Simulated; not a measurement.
Species: Am44+. Configuration: [Kr] 4d10 4f5 (the NIST ground configuration). Calculated with a radial shooting solver on a logarithmic mesh with Libxc functionals: Dirac Kohn-Sham, PBE, spin-unpolarised, spherical densities, finite nucleus; open shells are shared between the two j in proportion to 2j + 1; Fermi nuclear charge, rms radius 5.9048 fm.

Normalised radial functions P(r) = r R(r) (large component), r in bohr:

```
   r/bohr * 4p1/2, o 4p3/2, + 4f7/2 (the largest magnitude, 2.19, reaches the edge; | marks zero, & curves that meet)
0.0006843                             &*
0.0007777                             &*
0.0008839                             &*
 0.001005                             &*
 0.001142                             &*
 0.001298                             &*
 0.001463                             &*
 0.001663                             &*
  0.00189                             &*
 0.002148                             & *
 0.002442                             & *
 0.002775                             +o*
 0.003154                             +o*
 0.003585                             +o *
 0.004074                             +o *
  0.00463                             +o  *
 0.005263                             + o *
 0.005981                             + o  *
 0.006798                             +  o *
 0.007726                             +  o  *
 0.008781                             +   o  *
 0.009981                             +   o  *
  0.01125                             +    o  *
  0.01279                             +     o  *
  0.01454                             +      o  *
  0.01652                             +       o  *
  0.01878                             +        o *
  0.02134                             +         o *
  0.02426                             +          o*
  0.02757                             +          &
  0.03133                             +         *o
  0.03561                             |+      *  o
  0.04047                             |+    *  o
    0.046                             |+ *   o
  0.05228                            *| + o
  0.05942                        *    |o+
  0.06753                   *     o   |  +
  0.07676                *    o       |    +
  0.08654             *   o           |     +
  0.09836             *o              |       +
   0.1118             o*              |         +
   0.1271              o   *          |            +
   0.1444                  o      *   |               +
   0.1641                         o   |   *              +
   0.1865                             |   o       *        +
    0.212                             |           o       *  +
    0.241                             |                  o    +*
   0.2739                             |                       &  *
   0.3113                             |                      +  &
   0.3538                             |                   + * o
   0.4021                             |               +*  o
    0.457                             |          *+  o
   0.5194                             |      * +o
   0.5903                             |   *+o
   0.6656                             | *&
   0.7564                             |&+
   0.8597                             &+
   0.9771                             &
    1.111                             &
    1.262                             &
    1.435                             &
     1.63                             &
```

4p1/2: eigenvalue -3099.8 eV, 2 radial nodes at r = 0.0504, 0.155 bohr, <r> = 0.288 bohr, 90 % of the charge inside 0.415 bohr. 4p3/2: eigenvalue -2785.1 eV, 2 radial nodes at r = 0.0607, 0.176 bohr, <r> = 0.319 bohr, 90 % of the charge inside 0.456 bohr. 4f7/2: eigenvalue -2121.2 eV, 0 radial nodes, <r> = 0.294 bohr, 90 % of the charge inside 0.440 bohr.

Time and hardware: the run behind this took 0.12 s (wall time) on one thread (processor not recorded).
